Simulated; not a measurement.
Results of a calculation; reference values are marked as such.
Exchange energies: the exact (Fock) value of the Kohn-Sham orbitals and density-functional approximations, in hartree. Species: Ca [Ar] 4s2; Bk4+ [Rn] 5f7; Ra2+ [Rn]. Level of theory: non-relativistic Kohn-Sham, exchange-only B88, spin-polarised, spherical densities, point nucleus (a radial shooting solver on a logarithmic mesh with Libxc functionals). Every spin shell is full or empty, so the densities are truly spherical. Functionals are evaluated on that one density, not self-consistently.

| functional | Ca | Bk4+ | Ra2+ |
|---|---|---|---|
| exact | -35.1725 | -469.217 | -401.072 |
| LDA | -32.585 | -452.77 | -386.27 |
| revPBE | -35.123 | -467.94 | -399.85 |
| OPTX | -35.229 | -479.09 | -408.90 |
| SOGGA | -34.019 | -461.32 | -393.92 |
| B86b | -35.213 | -469.08 | -400.86 |
| TPSS | -35.234 | -466.94 | -399.10 |
| revTPSS | -34.981 | -464.99 | -397.31 |
| r2SCAN | -35.167 | -468.11 | -400.13 |

Timing: 3 timed runs behind this took 0.22 to 0.45 s of wall time each, on one thread (processor not recorded).
